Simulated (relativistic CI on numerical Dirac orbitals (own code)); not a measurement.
# Inner-shell lines of Md78+

Method of calculation: Dirac-Coulomb-Breit CI, orbitals from a KLI potential per configuration, model QED (radiative potential, 1s self-energy scaled to tabulated hydrogen-like ionisation energies), unscaled Slater integrals (own radial code, finite nucleus).

CI space (outside the closed core 1s2 2p6 3s2 3p6): 2s²3d⁵, 2s3d⁵4p. Levels of other configurations are missing.

The table holds the strongest lines. The upper levels have an inner-shell vacancy. Auger decay, open to those above the ionisation limit, is not computed, and radiative decays to configurations outside the model are missing too. Absolute energies can be off by a few tenths of a per cent, so close lines can change order. LS names give the leading component, which can be well under half, for lower levels too. Brackets number the levels in order of energy.

| E (eV) | Upper | Lower | A (s⁻¹) | gA (s⁻¹) |
| --- | --- | --- | --- | --- |
| 28090.7 | 2s3d⁵4p ⁴D°7/2 [39] | 2s²3d⁵ ²D5/2 [1] | 6.00e+14 | 4.80e+15 |
| 28097.7 | 2s3d⁵4p ⁴G°11/2 [50] | 2s²3d⁵ ²G9/2 [6] | 4.36e+14 | 5.23e+15 |
| 28097.9 | 2s3d⁵4p ⁴H°13/2 [44] | 2s²3d⁵ ²H11/2 [3] | 6.03e+14 | 8.44e+15 |
| 28098.6 | 2s3d⁵4p ⁴G°9/2 [45] | 2s²3d⁵ ⁴G7/2 [4] | 5.27e+14 | 5.27e+15 |
| 28099.5 | 2s3d⁵4p ⁶P°7/2 [43] | 2s²3d⁵ ⁶S5/2 [2] | 5.53e+14 | 4.43e+15 |
| 28102.3 | 2s3d⁵4p ⁴F°7/2 [56] | 2s²3d⁵ ²D5/2 [7] | 5.28e+14 | 4.22e+15 |
| 28102.6 | 2s3d⁵4p ²G°9/2 [62] | 2s²3d⁵ ²F7/2 [8] | 4.60e+14 | 4.60e+15 |
| 28107.8 | 2s3d⁵4p ⁴H°13/2 [83] | 2s²3d⁵ ⁴G11/2 [12] | 5.45e+14 | 7.64e+15 |
| 28108.5 | 2s3d⁵4p ²K°15/2 [90] | 2s²3d⁵ ²I13/2 [15] | 6.05e+14 | 9.68e+15 |
| 28110.6 | 2s3d⁵4p ⁶P°7/2 [81] | 2s²3d⁵ ⁶S5/2 [11] | 5.07e+14 | 4.05e+15 |
| 28112.2 | 2s3d⁵4p ⁴G°11/2 [102] | 2s²3d⁵ ²H9/2 [19] | 4.70e+14 | 5.64e+15 |
| 28112.5 | 2s3d⁵4p ²H°11/2 [136] | 2s²3d⁵ ²G9/2 [25] | 6.02e+14 | 7.23e+15 |
| 28115.1 | 2s3d⁵4p ⁴H°13/2 [94] | 2s²3d⁵ ²I13/2 [15] | 3.16e+14 | 4.42e+15 |
| 28115.9 | 2s3d⁵4p ⁴H°9/2 [112] | 2s²3d⁵ ²G7/2 [20] | 4.13e+14 | 4.13e+15 |
| 28116.2 | 2s3d⁵4p ⁴G°7/2 [98] | 2s²3d⁵ ²F5/2 [17] | 5.44e+14 | 4.35e+15 |
| 28116.6 | 2s3d⁵4p ²F°7/2 [145] | 2s²3d⁵ ²D5/2 [27] | 6.04e+14 | 4.83e+15 |
| 28122.2 | 2s3d⁵4p ⁴G°11/2 [217] | 2s²3d⁵ ²G9/2 [32] | 4.40e+14 | 5.28e+15 |
| 28122.8 | 2s3d⁵4p ²I°13/2 [203] | 2s²3d⁵ ²H11/2 [29] | 6.06e+14 | 8.48e+15 |
| 28123.4 | 2s3d⁵4p ⁴G°9/2 [206] | 2s²3d⁵ ²F7/2 [30] | 5.40e+14 | 5.40e+15 |
| 28125.2 | 2s3d⁵4p ⁴D°7/2 [193] | 2s²3d⁵ ⁴P5/2 [28] | 5.52e+14 | 4.41e+15 |
| 28127.8 | 2s3d⁵4p ²G°9/2 [235] | 2s²3d⁵ ²G7/2 [34] | 5.48e+14 | 5.48e+15 |
| 28135.1 | 2s3d⁵4p ²K°13/2 [110] | 2s²3d⁵ ²I13/2 [15] | 2.91e+14 | 4.07e+15 |
| 28136.9 | 2s3d⁵4p ²F°7/2 [142] | 2s²3d⁵ ²G9/2 [25] | 5.89e+14 | 4.71e+15 |
| 28140.6 | 2s3d⁵4p ²F°7/2 [359] | 2s²3d⁵ ²D5/2 [37] | 6.07e+14 | 4.86e+15 |
| 28141.3 | 2s3d⁵4p ²H°11/2 [117] | 2s²3d⁵ ²I13/2 [15] | 5.12e+14 | 6.14e+15 |
| 28151.0 | 2s3d⁵4p ²G°9/2 [234] | 2s²3d⁵ ²H11/2 [29] | 4.62e+14 | 4.62e+15 |
| 28715.8 | 2s3d⁵4p ²I°13/2 [270] | 2s²3d⁵ ²I13/2 [15] | 3.30e+14 | 4.63e+15 |
| 28716.1 | 2s3d⁵4p ²H°11/2 [271] | 2s²3d⁵ ²I13/2 [15] | 4.21e+14 | 5.05e+15 |
| 28716.2 | 2s3d⁵4p ⁴G°11/2 [266] | 2s²3d⁵ ⁴G11/2 [12] | 3.22e+14 | 3.86e+15 |
| 28724.7 | 2s3d⁵4p ²I°13/2 [179] | 2s²3d⁵ ²H11/2 [3] | 3.70e+14 | 5.18e+15 |
| 28726.5 | 2s3d⁵4p ²H°11/2 [198] | 2s²3d⁵ ²G9/2 [6] | 3.85e+14 | 4.62e+15 |
| 28734.9 | 2s3d⁵4p ²K°15/2 [294] | 2s²3d⁵ ²I13/2 [15] | 4.05e+14 | 6.48e+15 |
| 28735.0 | 2s3d⁵4p ²H°11/2 [360] | 2s²3d⁵ ²G9/2 [25] | 3.94e+14 | 4.73e+15 |
| 28736.7 | 2s3d⁵4p ⁴H°13/2 [286] | 2s²3d⁵ ⁴G11/2 [12] | 3.71e+14 | 5.19e+15 |
| 28746.3 | 2s3d⁵4p ²I°13/2 [410] | 2s²3d⁵ ²H11/2 [29] | 3.33e+14 | 4.66e+15 |

Timing: the run behind this needed 0.9 s of wall time on one thread (processor not recorded).
